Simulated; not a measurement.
Fm, 100 electrons, occupied as [Rn] 5f12 7s2. Calculated with a radial shooting solver on a logarithmic mesh with Libxc functionals: scalar-relativistic Kohn-Sham, MS2 meta-GGA, spin-polarised, spherical densities, finite nucleus; open shells are filled with parallel spins first (spin-orbit coupling, left out, can overturn this in heavy ions); meta-GGA in the generalised Kohn-Sham scheme; Fermi nuclear charge, rms radius 5.89 fm (estimated from 0.836 A^(1/3) + 0.57 fm).

Normalised radial functions P(r) = r R(r), r in bohr:

```
   r/bohr * 5f up, o 5f down (the largest magnitude, 0.984, reaches the edge; | marks zero, & curves that meet)
 0.001122                             &
 0.001546                             &
 0.002129                             &
 0.002932                             &
  0.00407                             &
 0.005604                             &
 0.007718                             &
  0.01063                             &
  0.01475                             &
  0.02032                             &
  0.02798                             &
  0.03853                             |&
  0.05349                             | &
  0.07367                             |   &
   0.1014                             |      &
   0.1397                             |           &
   0.1939                             |              &
   0.2671                             |           &
   0.3678                             &
   0.5065             &               |
   0.7031  &                          |
   0.9683  &                          |
    1.333         &                   |
    1.836                 &           |
    2.549                       &     |
    3.511                          o* |
    4.835                            &|
    6.658                             &
    9.242                             &
    12.73                             &
```

5f up: eigenvalue -5.561 eV, 1 radial node at r = 0.370 bohr, <r> = 1.12 bohr, 90 % of the charge inside 1.81 bohr. 5f down: eigenvalue -4.410 eV, 1 radial node at r = 0.370 bohr, <r> = 1.13 bohr, 90 % of the charge inside 1.84 bohr.

The calculation behind this needed 0.38 s of wall time on one thread (processor not recorded).
